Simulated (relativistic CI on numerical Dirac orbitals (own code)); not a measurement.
# Energy levels of Es⁵²⁺

Method of calculation: Dirac-Coulomb-Breit CI, orbitals from a KLI potential per configuration, a model potential for QED, unscaled Slater integrals (own radial code, finite nucleus).

CI space (outside the closed core [Ar] 3d10): 4s²4p⁶4d¹⁰4f, 4s²4p⁶4d⁹4f², 4s²4p⁵4d¹⁰4f², 4s²4p⁶4d¹⁰5s, 4s²4p⁶4d¹⁰5p, 4s4p⁶4d¹⁰4f², 4s²4p⁶4d⁹4f5s, 4s²4p⁶4d¹⁰5d, 4s²4p⁶4d⁹4f5p, 4s²4p⁶4d¹⁰5f, 4s²4p⁶4d¹⁰5g, 4s²4p⁶4d¹⁰6s, 4s²4p⁵4d¹⁰4f5s, 4s²4p⁶4d¹⁰6p, 4s²4p⁶4d⁹4f5f, 4s²4p⁶4d¹⁰6d, 4s²4p⁶4d¹⁰6f, 4s4p⁶4d¹⁰5s², 4s²4p⁶4d¹⁰7s, 4s²4p⁶4d¹⁰7p, 4s4p⁶4d¹⁰4f5p, 4s4p⁶4d¹⁰5p², 4s²4p⁶4d¹⁰8s, 4p⁶4d¹⁰4f³, 4p⁶4d⁹4f⁴, 4p⁵4d¹⁰4f⁴, 4p⁶4d⁹4f³5s. Double excitations out of closed p, d and f shells are left out; levels of such configurations are missing from the list, as are those of other unlisted configurations, and high levels can miss mixing partners. These lack a partner that the ground configuration has and come out too high: 4s²4p⁶4d⁹4f5p, 4s²4p⁵4d¹⁰4f5s, 4s²4p⁶4d⁹4f5f.

The lowest level is 4s²4p⁶4d¹⁰4f ²F°5/2, with 100 % of that term; Hund's rules for 4s²4p⁶4d¹⁰4f give ²F° with J = 5/2, in agreement.

```
No.  Configuration  Term     J  E (cm⁻¹)    %  Next component (%)  Landé g
  1   4s²4p⁶4d¹⁰4f   ²F°   5/2         0  100                        0.849
  2   4s²4p⁶4d¹⁰4f   ²F°   7/2    189445  100                        1.135
  3     4d⁹4f²(3H)    ⁴F   5/2   2569276   37               31 ⁴G    0.898
  4     4d⁹4f²(3H)    ⁴F   3/2   2569518   86               11 ²D    0.462
  5     4d⁹4f²(3H)    ⁴G   7/2   2600189   35               23 ²F    0.980
  6     4d⁹4f²(3H)    ²K  13/2   2618340   45               32 ⁴K    0.972
  7     4d⁹4f²(3H)    ⁴H   9/2   2635593   32               24 ²G    0.977
  8     4d⁹4f²(3F)    ⁴F   5/2   2645993   24               24 ²D    1.013
  9     4d⁹4f²(3H)    ⁴I  11/2   2652064   31               27 ²I    0.967
 10     4d⁹4f²(3F)    ⁴D   3/2   2678084   36               19 ⁴F    1.101
 11     4d⁹4f²(3F)    ⁴G   7/2   2682186   33               23 ²F    1.014
 12     4d⁹4f²(3F)    ⁴P   1/2   2700831   56               22 ⁴D    1.786
 13     4d⁹4f²(3F)    ²H   9/2   2711443   30               26 ⁴H    0.997
 14     4d⁹4f²(3H)    ⁴F   7/2   2747447   41               25 ⁴D    1.174
 15     4d⁹4f²(3F)    ⁴F   9/2   2775909   44               37 ⁴G    1.204
 16     4d⁹4f²(3H)    ⁴K  15/2   2778624   71               24 ²K    1.082
 17     4d⁹4f²(3H)    ⁴F   5/2   2781906   46               36 ²F    0.961
 18     4d⁹4f²(3F)    ⁴H  11/2   2798485   50               32 ⁴G    1.152
 19     4d⁹4f²(1I)    ²G   7/2   2801785   37               34 ⁴D    1.104
 20     4d⁹4f²(1S)    ²D   5/2   2803057   26               26 ⁴D    1.170
 21     4d⁹4f²(3F)    ⁴H  13/2   2810536   39               33 ²I    1.124
 22     4d⁹4f²(3H)    ²H   9/2   2826312   45               30 ²G    0.998
 23     4d⁹4f²(1I)    ²L  17/2   2828957   66               34 ⁴K    1.091
 24     4d⁹4f²(3F)    ⁴D   5/2   2830459   34               28 ²F    1.165
 25     4d⁹4f²(3H)    ⁴I  13/2   2835985   41               26 ²K    1.056
 26     4d⁹4f²(1G)    ²H  11/2   2840535   34               26 ²I    1.057
 27     4d⁹4f²(3H)    ⁴G   9/2   2840662   51               21 ²H    1.111
 28     4d⁹4f²(1G)    ²D   3/2   2840910   59               15 ²P    0.937
 29     4d⁹4f²(3F)    ²G   7/2   2844006   29               27 ²F    1.087
 30     4d⁹4f²(3F)    ⁴D   1/2   2852141   45               40 ²P    0.650
```

Energies count from the lowest computed level; ° marks odd parity. Percentages are summed over parent terms; the parents shown are those of the largest component, closed shells are left out there.

The mean weight of the leading LS term, summed over parents, in these 30 levels is 47 %, and that of the leading jj configuration (from the same eigenvectors) 96 %, so jj coupling describes them better and the LS labels are nominal.

At this charge energies of transitions that change n are usually good to better than 1 %, and those within a shell (Δn = 0) to a few per cent.

LS names give the leading component of a level, which can be under half, so a name can repeat, a term be missing and a line seem to break the LS rules.

Time and hardware: the run behind this needed 4.8 s of wall time on one thread of Intel Xeon Platinum 8259CL (Skylake/Cascade Lake). The host was shared with other jobs, which can slow a run.
